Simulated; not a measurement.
**Molecular dynamics of Cl$_{2}$H$_{4}$Sn**

Input file:

```yaml
crystal:
  periodic: [false, false, false]
  atoms:
    - { symbol: Sn, position_ang: [0.176853, 0.204148, -0.111095] }
    - { symbol: Cl, position_ang: [-0.74676, 0.707831, 2.493549] }
    - { symbol: Cl, position_ang: [1.926373, 0.2339, -1.718006] }
    - { symbol: H, position_ang: [-0.887604, 1.378189, -0.658608] }
    - { symbol: H, position_ang: [-0.07899, -1.428796, 0.170236] }
    - { symbol: H, position_ang: [1.441832, 0.937738, 1.141331] }
    - { symbol: H, position_ang: [0.767996, 0.931891, 1.77729] }
basis:
  gaussian: { orbitals: def2-SVP }
hamiltonian:
  xc: hf
md:
  timestep: 0.5
  n_steps: 200
  ensemble: nve
  temperature: 300.0
  initial_velocities: maxwell_boltzmann
  seed: 7266
```

Run as:

```bash
$ dft run input.yaml --threads 1 --pin off --max-ram 2048MiB --backend cpu --events-out ev --progress --plain --runs-dir out
```

It starts at the highest image of a converged band. Of that band: A structure lower than the last end lies on the path between it and the top, so the climb from that side starts below the end, which may itself be a saddle point or a shallow side well. Neighbouring images differ by up to 1.9 eV, so the band resolves the path poorly. A vibrational analysis at the climbing image gives one clearly imaginary mode, 1254i cm⁻¹: a first-order saddle point.

Output, in part (one step line in 7, the closing report, with atoms numbered from 0):

```
md step     0: t =     0.00 fs  T =   300.0 K  F+E_penalty+E_count = -30866.99993499 eV  E_kin = 0.193890 eV  conserved = -30866.80604499 eV  (26 SCF iters)
md step     7: t =     3.50 fs  T =   234.6 K  F+E_penalty+E_count = -30866.95736042 eV  E_kin = 0.151648 eV  conserved = -30866.80571230 eV  (28 SCF iters)
md step    14: t =     7.00 fs  T =   292.7 K  F+E_penalty+E_count = -30866.99514731 eV  E_kin = 0.189158 eV  conserved = -30866.80598885 eV  (26 SCF iters)
md step    21: t =    10.50 fs  T =   403.2 K  F+E_penalty+E_count = -30867.06619762 eV  E_kin = 0.260580 eV  conserved = -30866.80561790 eV  (26 SCF iters)
md step    28: t =    14.00 fs  T =   702.4 K  F+E_penalty+E_count = -30867.25952959 eV  E_kin = 0.453954 eV  conserved = -30866.80557577 eV  (26 SCF iters)
md step    35: t =    17.50 fs  T =  1091.1 K  F+E_penalty+E_count = -30867.51099335 eV  E_kin = 0.705151 eV  conserved = -30866.80584237 eV  (25 SCF iters)
md step    42: t =    21.00 fs  T =  1442.2 K  F+E_penalty+E_count = -30867.73800494 eV  E_kin = 0.932099 eV  conserved = -30866.80590633 eV  (26 SCF iters)
md step    49: t =    24.50 fs  T =  1769.2 K  F+E_penalty+E_count = -30867.94984636 eV  E_kin = 1.143429 eV  conserved = -30866.80641765 eV  (25 SCF iters)
md step    56: t =    28.00 fs  T =  1991.2 K  F+E_penalty+E_count = -30868.09303187 eV  E_kin = 1.286917 eV  conserved = -30866.80611449 eV  (27 SCF iters)
md step    63: t =    31.50 fs  T =  2241.7 K  F+E_penalty+E_count = -30868.25549703 eV  E_kin = 1.448786 eV  conserved = -30866.80671137 eV  (29 SCF iters)
md step    70: t =    35.00 fs  T =  2416.6 K  F+E_penalty+E_count = -30868.36825201 eV  E_kin = 1.561867 eV  conserved = -30866.80638482 eV  (28 SCF iters)
md step    77: t =    38.50 fs  T =  2631.7 K  F+E_penalty+E_count = -30868.50777103 eV  E_kin = 1.700896 eV  conserved = -30866.80687476 eV  (28 SCF iters)
md step    84: t =    42.00 fs  T =  2767.7 K  F+E_penalty+E_count = -30868.59548753 eV  E_kin = 1.788753 eV  conserved = -30866.80673466 eV  (34 SCF iters)
md step    91: t =    45.50 fs  T =  2831.0 K  F+E_penalty+E_count = -30868.63657312 eV  E_kin = 1.829648 eV  conserved = -30866.80692497 eV  (27 SCF iters)
md step    98: t =    49.00 fs  T =  2793.3 K  F+E_penalty+E_count = -30868.61224988 eV  E_kin = 1.805298 eV  conserved = -30866.80695179 eV  (27 SCF iters)
md step   105: t =    52.50 fs  T =  2629.8 K  F+E_penalty+E_count = -30868.50636388 eV  E_kin = 1.699644 eV  conserved = -30866.80671939 eV  (26 SCF iters)
md step   112: t =    56.00 fs  T =  2498.9 K  F+E_penalty+E_count = -30868.42185783 eV  E_kin = 1.615021 eV  conserved = -30866.80683640 eV  (27 SCF iters)
md step   119: t =    59.50 fs  T =  2433.8 K  F+E_penalty+E_count = -30868.37930629 eV  E_kin = 1.572972 eV  conserved = -30866.80633427 eV  (24 SCF iters)
md step   126: t =    63.00 fs  T =  2606.7 K  F+E_penalty+E_count = -30868.49136604 eV  E_kin = 1.684683 eV  conserved = -30866.80668304 eV  (26 SCF iters)
md step   133: t =    66.50 fs  T =  2882.5 K  F+E_penalty+E_count = -30868.66921742 eV  E_kin = 1.862975 eV  conserved = -30866.80624276 eV  (27 SCF iters)
md step   140: t =    70.00 fs  T =  3242.9 K  F+E_penalty+E_count = -30868.90247639 eV  E_kin = 2.095915 eV  conserved = -30866.80656156 eV  (26 SCF iters)
md step   147: t =    73.50 fs  T =  3518.8 K  F+E_penalty+E_count = -30869.08040603 eV  E_kin = 2.274227 eV  conserved = -30866.80617879 eV  (26 SCF iters)
md step   154: t =    77.00 fs  T =  3675.3 K  F+E_penalty+E_count = -30869.18158038 eV  E_kin = 2.375326 eV  conserved = -30866.80625481 eV  (26 SCF iters)
md step   161: t =    80.50 fs  T =  3673.0 K  F+E_penalty+E_count = -30869.17984660 eV  E_kin = 2.373885 eV  conserved = -30866.80596182 eV  (26 SCF iters)
md step   168: t =    84.00 fs  T =  3526.2 K  F+E_penalty+E_count = -30869.08474697 eV  E_kin = 2.278976 eV  conserved = -30866.80577063 eV  (26 SCF iters)
md step   175: t =    87.50 fs  T =  3339.0 K  F+E_penalty+E_count = -30868.96366278 eV  E_kin = 2.157982 eV  conserved = -30866.80568074 eV  (27 SCF iters)
md step   182: t =    91.00 fs  T =  3122.8 K  F+E_penalty+E_count = -30868.82368817 eV  E_kin = 2.018295 eV  conserved = -30866.80539320 eV  (27 SCF iters)
md step   189: t =    94.50 fs  T =  2943.5 K  F+E_penalty+E_count = -30868.70791145 eV  E_kin = 1.902377 eV  conserved = -30866.80553415 eV  (27 SCF iters)
md step   196: t =    98.00 fs  T =  2773.3 K  F+E_penalty+E_count = -30868.59763006 eV  E_kin = 1.792353 eV  conserved = -30866.80527714 eV  (28 SCF iters)
md step   200: t =   100.00 fs  T =  2715.3 K  F+E_penalty+E_count = -30868.56145812 eV  E_kin = 1.754924 eV  conserved = -30866.80653410 eV  (28 SCF iters)
Total energy: -30868.56145812 eV, -1134.3987101236 hartree
Atom 0 at    -0.194444     0.070159    -0.309619 Å, force     0.437580     0.058838     3.400883 eV/Å
Atom 1 at    -0.016335     0.756147     2.287774 Å, force    -0.368029    -0.597169    -2.520692 eV/Å
Atom 2 at     2.061731     0.459523    -0.827907 Å, force    -0.432751    -0.067793    -0.319061 eV/Å
Atom 3 at    -1.337347     1.127764    -0.971507 Å, force     0.234838    -0.073179    -0.156938 eV/Å
Atom 4 at    -0.509935    -1.623515    -0.114158 Å, force     0.128409     0.679394    -0.404117 eV/Å
Atom 5 at     7.894649     4.265342     1.658836 Å, force     0.410943    -0.050829    -0.347435 eV/Å
Atom 6 at     8.474302     4.194973     1.170156 Å, force    -0.410989     0.050738     0.347361 eV/Å
Dipole moment:    -0.555776    -0.317224    -0.953271 e Å
```

The run went to its last step. The conserved energy stayed within 0.14 meV per atom of its start (net change -0.07 meV per atom), so the integration is sound. The kinetic energy rose, since the run started high on the potential surface and went downhill. It ends in pieces (Cl2H2Sn + H2), so much of that is their flight and rotation, not heat. A run of 0.1 ps of so small a system gives no equilibrium averages. The orbitals stay closed-shell, which can raise the energy where a bond breaks towards radicals; this wasn't checked here.

Between its relaxed ends the band would form Sn1–H6, Cl2–H7 and break Sn1–Cl2, H6–H7. These pairs go: Sn1–H6 1.93 → 9.32 Å, Cl2–H7 1.69 → 9.23 Å, Sn1–Cl2 2.81 → 2.69 Å, H6–H7 0.93 → 0.76 Å. In the last frame they stand as before the step (other bonds may differ from the relaxed reactants and products). Also parted: Sn1–H7 2.11 → 9.71 Å. It ends as Cl2H2Sn + H2. Pairs count as bonded within 1.25 times the sum of covalent radii (0.12 Å more for H–H).

Last frame:

```xyz
7
Properties=species:S:1:pos:R:3
Sn -0.194 0.070 -0.310
Cl -0.016 0.756 2.288
Cl 2.062 0.460 -0.828
H -1.337 1.128 -0.972
H -0.510 -1.623 -0.114
H 7.895 4.265 1.659
H 8.474 4.195 1.170
```

Run time: 4.9 min on 1 thread of Arm Neoverse V2, on a shared host, peak memory 0.19 GiB.
